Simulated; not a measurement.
A set of 12 reactions (atomization), with CCSD(T)/CBS values in kJ/mol:

```csv
reaction,ΔE
`C#C[SiH]F`• → 2 C• + F• + 2 H• + Si•,2434.9
`CN(C)BF` → B• + 2 C• + F• + 7 H• + N•,4749.3
`[OH][Al-]([OH])([OH])[PH3+]` → Al• + 6 H• + 3 O• + P•,3876.3
`[CH3][GeH2][AlH][Cl]` → Al• + C• + Cl• + Ge• + 6 H•,3103.4
`C/N=C\Br` → Br• + 2 C• + 4 H• + N•,2945.8
`[NH2][In]([SH])[Br]` → Br• + 3 H• + In• + N• + S•,1980.8
`[CH3][Ge]([NH2])([NH2])[NH2]` → C• + Ge• + 9 H• + 3 N•,4863.8
`CO[Si](O)F`• → C• + F• + 4 H• + 2 O• + Si•,3570.6
`CB(F)[SiH2][AlH2]` → Al• + B• + C• + F• + 7 H• + Si•,4016.7
`C[N](C)[Cd][SH]` → 2 C• + Cd (atom) + 7 H• + N• + S•,3906.7
`N#CN[SiH2]O` → C• + 4 H• + 2 N• + O• + Si•,3561.8
`Cc1cccc2ccccc12` → 11 C• + 10 H•,10260.4
```

Gas-phase electronic energies from the program, PBE0-D4/def2-TZVP geometries. CCSD(T)/CBS is the MP2 limit (def2-TZVPP, def2-QZVPP) plus CCSD(T) − MP2 in def2-TZVPP, frozen cores. This one scheme is used for every species, atoms too. DFT in def2-TZVPP. Open shells (•) are unrestricted, without spin–orbit coupling. Spin–orbit coupling would lower the free atoms: a little for Al, B, C, Cl, F, O, S, Si; clearly for Br, Ge; strongly for In. Elements past krypton have def2 core potentials. For Br, Cd, Ge, In outer-core shells are correlated without core-valence functions, so the limit isn't a true one: a few kJ/mol of doubt a bond, and 10 to 20 or more in all where bonds break to atoms. Scalar relativity is left out up to krypton. Each species was taken in one conformer, which may not be the lowest.

Q: Give the mean, mean absolute and largest difference (level minus CCSD(T)/CBS, kJ/mol) for: r2SCAN-D4, ωB97X-V, ωB97M-V, B2PLYP, PBE, r2SCAN, HF/def2-TZVPP, SCS-MP2/def2-TZVPP, CCSD/def2-TZVPP, CCSD(T)/def2-TZVPP, HF/def2-QZVPP, HF/CBS(def2), MP2/CBS(def2), CCSD/CBS(def2). (Best estimate.)

A: Computed: 
```json
{"level": "r2SCAN-D4", "mean": "10.2", "mean absolute": "28.9", "largest": "126.7"}
{"level": "ωB97X-V", "mean": "9.2", "mean absolute": "15.2", "largest": "33.8"}
{"level": "ωB97M-V", "mean": "7.3", "mean absolute": "17.9", "largest": "57.8"}
{"level": "B2PLYP", "mean": "-43.2", "mean absolute": "43.2", "largest": "-74.3"}
{"level": "PBE", "mean": "64.8", "mean absolute": "77.9", "largest": "360.1"}
{"level": "r2SCAN", "mean": "4.2", "mean absolute": "27.1", "largest": "108.2"}
{"level": "HF/def2-TZVPP", "mean": "-1154.1", "mean absolute": "1154.1", "largest": "-2589.6"}
{"level": "SCS-MP2/def2-TZVPP", "mean": "-58.8", "mean absolute": "58.8", "largest": "-92.5"}
{"level": "CCSD/def2-TZVPP", "mean": "-180.2", "mean absolute": "180.2", "largest": "-427.0"}
{"level": "CCSD(T)/def2-TZVPP", "mean": "-112.8", "mean absolute": "112.8", "largest": "-230.3"}
{"level": "HF/def2-QZVPP", "mean": "-1147.2", "mean absolute": "1147.2", "largest": "-2581.8"}
{"level": "HF/CBS(def2)", "mean": "-1146.2", "mean absolute": "1146.2", "largest": "-2580.6"}
{"level": "MP2/CBS(def2)", "mean": "79.3", "mean absolute": "79.3", "largest": "304.9"}
{"level": "CCSD/CBS(def2)", "mean": "-67.4", "mean absolute": "67.4", "largest": "-196.7"}
```

The largest T1 diagnostic in the set is 0.024, for `C#C[SiH]F`• (customary mark 0.045).

CCSD(T)/CBS is a level of theory with its own doubt, and the functionals carry their triple-zeta basis error, so these figures describe this set and don't rank the functionals.

Wall times of runs on species here (6 to 21 atoms): PBE0-D4/def2-TZVPP single point (12 runs), 1.4 to 8 s each on 2 to 4 threads, plus one NVIDIA H100 GPU for 3 of the runs; wB97X-V/def2-TZVPP single point (12 runs), 3.6 to 18 s each on 2 to 4 threads, plus one NVIDIA H100 GPU for 3 of the runs; wB97M-V/def2-TZVPP single point (12 runs), 5 to 23 s each on 2 to 4 threads, plus one NVIDIA H100 GPU for 3 of the runs; MP2/def2-QZVPP single point (11 runs), 4.9 to 42 s each on 2 to 4 threads, plus one NVIDIA H100 GPU for 3 of the runs; PBE0-D4/def2-TZVP relaxation (12 runs), 10 s to 2 min each on 2 to 4 threads, plus one NVIDIA H100 GPU for 3 of the runs; PBE0-D4/def2-TZVP vibrational analysis (6 runs), 65 s to 3 min each on 2 to 4 threads. They ran on various AMD EPYC, Arm Neoverse and Intel Xeon processors (where recorded). Some hosts and some GPUs were shared, and the program was a development build.
